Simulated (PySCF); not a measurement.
Several structures and their simulated spectra, in scrambled order.

A. `C[C@@H](C(F)(F)F)[C@](C)(F)C(=O)Cl`
B. `InChI=1S/C6H7F3O2/c7-6(8,9)4-5(3-11-4)1-10-2-5/h4H,1-3H2/t4-/m0/s1`
C. `C=C/C(F)=C\C#CC#N`
D. `C[C@@H](F)[SiH2]C#CC#N`

Spectrum 1. 1H NMR (400 MHz, computed): δ 5.30 (m, 1H), 5.03 (m, 1H), 5.02 (m, 1H), 4.91 (m, 1H), 4.86 (m, 1H), 4.67 (m, 1H), 4.64 (m, 1H). 13C{1H} NMR (computed): δ 133.5 (C), 87.2 (CH), 83.8 (CH2), 82.5 (CH2), 78.2 (CH2), 45.9 (C).

Spectrum 2. 1H NMR (400 MHz, computed): δ 5.21 (m, 1H), 4.65 (m, 1H), 4.33 (m, 1H), 1.72 (m, 3H). 13C{1H} NMR (computed): δ 111.1 (C), 90.3 (C), 90.1 (C), 88.7 (CH), 21.9 (CH3).

Spectrum 3. 1H NMR (400 MHz, computed): δ 2.93 (m, 1H), 1.49 (m, 3H), 1.41 (d, 3H). 13C{1H} NMR (computed): δ 191.6 (C), 135.1 (C), 99.4 (C), 49.7 (CH), 24.5 (CH3), 10.5 (CH3).

Spectrum 4. 1H NMR (400 MHz, computed): δ 7.07 (m, 1H), 6.44 (m, 1H), 6.16 (m, 1H), 5.56 (m, 1H). 13C{1H} NMR (computed): δ 187.0 (C), 133.5 (CH2), 133.2 (CH), 111.5 (C), 94.0 (CH), 83.7 (C), 79.6 (C).

[PySCF 2.14.0 with density-fitted response routines: NMR shieldings at PBE0/pcSseg-1/GIAO; structure optimised with GFN2-xTB; isolated molecule; averaged over atoms made equivalent by symmetry, fast rotation or ring inversion; one computed conformer; non-relativistic Hamiltonian]

Referencing at the same level of theory: 1H (σ = 31.72 ppm) and 13C (σ = 186.93 ppm) vs TMS. Splittings of carbon signals by F and P are missing where no couplings were computed. Where no couplings were computed, multiplicities follow the n + 1 count of equivalent neighbours, and m marks all less simple cases (inequivalent or close neighbours, rings, F or P nearby). Shifts are as computed. Against solution values, carbons near 30 ppm lie about +3 ppm off and those near 130 ppm about +5 ppm; carbons on Cl a further +6 ppm. Of 1211 compounds with measured shifts, 218 miss one by over three times the rms of a fit or turn the order of signals round; such compounds aren't used in these exercises. Carbons bonded to Cl come out too deshielded.

Task: Match each spectrum to its structure.

Result: 1–B, 2–D, 3–A, 4–C.

- Spectrum 1 (B): 6 13C signals; δC 133.5 is a CF3 carbon; δC 87.2 is an sp3 CH bonded to O.
- Spectrum 2 (D): 5 13C signals; δC 111.1 is a nitrile carbon; δC 90.3 is an alkyne carbon.
- Spectrum 3 (A): 6 13C signals; δC 135.1 is a CF3 carbon; δC 99.4 is a fully substituted sp3 carbon bonded to F, α to a carbonyl.
- Spectrum 4 (C): 7 13C signals; δC 133.5 is a terminal =CH2 carbon; δC 133.2 is an alkene CH.

Cost: 4 timed runs behind this (PBE0/pcSseg-1 NMR shielding; inputs of 13 to 19 atoms) needed 46 to 95 s of wall time each, on one thread of various Arm Neoverse and Intel Xeon processors (where recorded). Some hosts were shared, so the times are rough.
